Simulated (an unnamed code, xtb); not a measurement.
System: CrH, net charge 0, sextet state. SMILES: [CrH]

Atoms: Cr1, H2. Bonds: Cr1-H2.

Optimised bond lengths (Å) and angles (degrees) at several levels: GFN1-xTB with xtb; PBE/def2-TZVP with the unnamed code; PBE0/def2-TZVP with the unnamed code.

| coordinate | GFN1-xTB | PBE/def2-TZVP | PBE0/def2-TZVP |
|---|---|---|---|
| Cr1-H2 | 1.570 | 1.651 | 1.662 |
